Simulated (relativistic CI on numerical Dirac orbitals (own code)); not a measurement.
Radial Dirac CI calculation of Fm⁶⁰⁺.

Command:

```sh
python run_levels.py task.json out
```

Input:

```
atom Fm  Z=100  charge=60  electrons=40
nucleus A=257  rms_radius_fm=5.8852
hamiltonian dirac-coulomb  breit=on  qed=on  c_scale=1
orbitals kli  potential=per-configuration
slater_scale 1
correlation none
mixing on
grid step=0.03 r_max=3.6
scf mixing=0.4 start=green max_iterations=150 tolerance=2e-08 node_fill=0.05
configurations
  [Kr] 4d4
  [Kr] 4d3 4f
  [Ar] 3d10 4s 4p6 4d5
end
```

Output:

```
SCF 1: [Kr] 4d4
 iter      energy (Ha)   residual   last orbital (Ha)
    1    -31644.615154   8.82e+00   -215.86289
    2    -31869.840468   5.00e+00   -181.61353
    3    -31972.893898   2.22e-01   -143.63567
    4    -31973.119671   1.27e-01   -144.14192
    5    -31973.193750   1.68e-03   -143.24656
    6    -31973.193693   2.25e-04   -143.25869
    7    -31973.193675   2.24e-05   -143.25911
    8    -31973.193677   6.39e-07   -143.25896
    9    -31973.193677   3.90e-07   -143.25896
   10    -31973.193677   1.99e-09   -143.25896
SCF 2: [Kr] 4d3 4f
 iter      energy (Ha)   residual   last orbital (Ha)
    1    -31628.231796   8.82e+00   -207.60110
    2    -31855.510424   5.00e+00   -170.89156
    3    -31959.275926   2.29e-01   -131.14076
    4    -31959.543412   1.24e-01   -131.54020
    5    -31959.613680   3.07e-03   -130.58553
    6    -31959.613563   1.68e-04   -130.61039
    7    -31959.613552   2.10e-05   -130.61100
    8    -31959.613554   7.16e-07   -130.61077
    9    -31959.613554   4.61e-07   -130.61077
   10    -31959.613554   3.36e-09   -130.61077
SCF 3: [Ar] 3d10 4s 4p6 4d5
 iter      energy (Ha)   residual   last orbital (Ha)
    1    -31604.893536   8.82e+00   -215.86289
    2    -31832.301824   5.00e+00   -181.57082
    3    -31936.081126   2.22e-01   -143.62483
    4    -31936.310672   1.27e-01   -144.15823
    5    -31936.384642   1.63e-03   -143.24816
    6    -31936.384591   1.93e-04   -143.26035
    7    -31936.384576   2.01e-05   -143.26045
    8    -31936.384577   4.31e-07   -143.26032
    9    -31936.384577   2.99e-07   -143.26032
   10    -31936.384577   1.86e-09   -143.26033
orbital energies (Ha): 3p3/2 -319.2555  3d3/2 -297.4963  3d5/2 -287.4063  4p1/2 -173.6645  4p3/2 -156.4195  4s -180.1756  4d3/2 -146.6407  4d5/2 -143.2590
configuration averages (Ha): Dirac-Coulomb, Breit, QED
  4s2 4d4                     -31973.193677   49.487379   36.667781
  4s2 4d3 4f                  -31959.613554   49.404550   36.664265
  4s 4d5                      -31936.384577   49.378323   36.489024
levels: no., configuration, term, J, E (cm-1), weight
   1 4s2 4d4                3P   0                0.0  0.62
   2 4s2 4d4                5D   1           672061.4  0.53
   3 4s2 4d4                3F   4           736652.4  0.27
   4 4s2 4d4                5D   2           755764.2  0.23
   5 4s2 4d4                3F   3           770191.5  0.32
   6 4s2 4d4                5D   2          1386165.5  0.61
   7 4s2 4d4                5D   0          1388659.5  0.68
   8 4s2 4d4                3H   4          1407618.9  0.41
   9 4s2 4d4                5D   3          1415219.0  0.47
  10 4s2 4d4                3H   5          1435875.6  0.65
  11 4s2 4d4                1I   6          1453948.9  0.57
  12 4s2 4d4                3D   1          1462085.9  0.47
  13 4s2 4d4                3F   3          1473356.7  0.45
  14 4s2 4d4                3G   4          1482352.6  0.50
lowest total energy -31895.097966 Ha
end: converged
```

Against the reference input this run has: grid step 0.03, end of the grid at 3.6 bohr. The reference run ends at -31895.098472 Ha with Breit and QED terms.

Run time about 0.23 s of CPU on one thread of Intel Xeon Platinum 8375C (shared host).
